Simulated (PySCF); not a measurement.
Constitutional and geometric isomers with formula CH3B3. Isolated molecules, 0 K electronic values unless said otherwise. One relaxed conformer stands for each flexible species; it need not be the lowest. Strings in code marks are SMILES. Quantity: electronic energy of isomers of CH3B3 relative to `B1B2BC12`. Level 1: PBE-D3(BJ)/def2-TZVP // PBE0-D3(BJ)/def2-TZVP (PySCF). Level 2: PBE0-D3(BJ)/def2-TZVP (PySCF).

| case | level 1 (kcal/mol) | level 2 (kcal/mol) |
|---|---|---|
| `B=C=BB` (C–B–B–H torsion 46°) | 19.3 | 22.4 |
| `BC1=BB1` (H–B–C–B torsion 0°) | 30.5 | 32.8 |
| `B1B2CB12` | 38.4 | 42.0 |
| `BB1B=C1` (H–B–B–C torsion 91°) | 42.4 | 44.5 |
| `B=BB=C` (B–B–B–C torsion 15°) | 54.2 | 61.0 |
| `CB1B=B1` | 58.6 | withheld |

### Question
Fit level 2 = a + b·x to the 5 complete rows by least squares, with x = level 1 in kcal/mol. Give a, b and the rms residual, and predict the withheld value.

### Answer
Means of the 5 rows: x̄ = 36.96, ȳ = 40.54 kcal/mol. Σ(x − x̄)² = 682.49 and Σ(x − x̄)(y − ȳ) = 746.73, so b = 1.094 and a = ȳ − b·x̄ = 0.11 kcal/mol. The rms residual is 1.29 kcal/mol. At x = 58.6 the line gives 64.2 kcal/mol, outside the range of the fitted rows. The run for `CB1B=B1` gave 65.4 kcal/mol, so the line is off by 1.2 kcal/mol, within twice the rms residual.

Codes: PySCF.
